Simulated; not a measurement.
Trend from Hf to Rn: ionisation energy by Delta-SCF between NIST ground configurations, and size. Method: scalar-relativistic Kohn-Sham, PBEsol, spin-polarised, spherical densities, finite nucleus; open shells are filled with parallel spins first (spin-orbit coupling, left out, can overturn this in heavy ions); Fermi nuclear charge, rms radius of each element as measured or else 0.836 A^(1/3) + 0.57 fm; computed with a radial shooting solver on a logarithmic mesh with Libxc functionals.

| species | configuration | IE (eV) | NIST (eV) | kind | outermost | <r> outermost (bohr) |
|---|---|---|---|---|---|---|
| Hf | [Xe] 4f14 5d2 6s2 | 6.921 | 6.825 | exp. | 6s | 3.52 |
| Ta | [Xe] 4f14 5d3 6s2 | 7.322 | 7.550 | exp. | 6s | 3.42 |
| W | [Xe] 4f14 5d4 6s2 | 7.482 | 7.864 | exp. | 6s | 3.33 |
| Re | [Xe] 4f14 5d5 6s2 | 7.613 | 7.834 | exp. | 6s | 3.25 |
| Os | [Xe] 4f14 5d6 6s2 | 8.402 | 8.438 | exp. | 6s | 3.09 |
| Ir | [Xe] 4f14 5d7 6s2 | 9.048 | 8.967 | exp. | 6s | 2.96 |
| Pt | [Xe] 4f14 5d9 6s1 | 9.552 | 8.959 | exp. | 6s | 2.88 |
| Au | [Xe] 4f14 5d10 6s1 | 9.624 | 9.226 | exp. | 6s | 2.84 |
| Hg | [Hg] | 10.508 | 10.438 | exp. | 6s | 2.68 |
| Tl | [Hg] 6p1 | 5.317 | 6.108 | exp. | 6p | 3.76 |
| Pb | [Hg] 6p2 | 7.028 | 7.417 | exp. | 6p | 3.31 |
| Bi | [Hg] 6p3 | 8.566 | 7.286 | exp. | 6p | 3.00 |
| Po | [Hg] 6p4 | 8.218 | 8.418 | exp. | 6p | 2.84 |
| At | [Hg] 6p5 | 9.991 | 9.318 | exp. | 6p | 2.64 |
| Rn | [Rn] | 11.624 | 10.749 | exp. | 6p | 2.47 |

Reference values: NIST Atomic Spectra Database (exp. = measured, semi-emp. = semi-empirical, theory = theoretical value adopted there). Open shells are spherical and high-spin; term and fine-structure splittings are not resolved. Spin-orbit splitting is averaged out at the scalar-relativistic level.

Cost: 30 timed runs behind this took 0.25 to 0.3 s of wall time each (median 0.28 s), on one thread (processor not recorded).
